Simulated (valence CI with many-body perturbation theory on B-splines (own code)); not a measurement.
## Fr LXXXII in brief

Method: relativistic CI+MBPT: four valence electrons over a frozen Dirac-Fock core [He], radial functions for each j: 9 s, 9 p, 8 d, 6 f, 3 g, 1 h, with the one-electron correlation potential Σ1, the two-electron term Σ2, the three-electron term Σ3, Breit, model QED; selected CI, second order for the rest, scaled by the run's own slope (own B-spline code, finite nucleus).

The last digits are not significant, and no measured levels were compared; by estimate large intervals hold to a few tenths of a per cent, small ones and those within an open d or f shell to about a per cent.

Levels are named by their leading jj configuration (3d3/2^4 stands for four electrons in 3d with j = 3/2), which in mixed levels can hold well under half, so a name can repeat and another be missing.

Rates and lifetimes use the calculated energies. Strong lines usually hold to 10 to 20 %, long lifetimes can be off by a factor of two.

What is the ground level?

(2s^2 2p1/2^2) J=0, composition 68 % 2s2 2p2 3P + 32 % 2s2 2p2 1S.

Name the longest-lived excited levels whose lifetime is computed, and their main decay.

(2s^2 2p1/2 2p3/2) J=2 at 24619 × 10³ cm⁻¹ lives 562 ps, mostly by E2 to (2s^2 2p1/2^2) J=0; (2s 2p1/2^2 2p3/2) J=2 at 27698 × 10³ cm⁻¹ lives 19.3 ps, mostly by E1 to (2s^2 2p1/2 2p3/2) J=1; (2s^2 2p1/2 2p3/2) J=1 at 24478 × 10³ cm⁻¹ lives 6.10 ps, mostly by M1 to (2s^2 2p1/2^2) J=0.

How well does LS coupling describe the low levels?

Among the lowest 20 levels the leading LS term, summed over configurations, holds 67 % on average. For single configurations the figures are 67 % in LS and 100 % in jj coupling. Terms mix most in the J = 1 level at 28586 × 10³ cm⁻¹, where the leading one holds 32 %.

Where does the other parity begin?

At (2s 2p1/2^2 2p3/2) J=2, 27698 × 10³ cm⁻¹.

What is the ionisation energy?

27066 eV; NIST lists 27060 ± 160 eV (theoretical).

Time and hardware: the run behind this needed 19 s of wall time on one thread of Arm Neoverse V1. The host was shared with other jobs, which can slow a run.
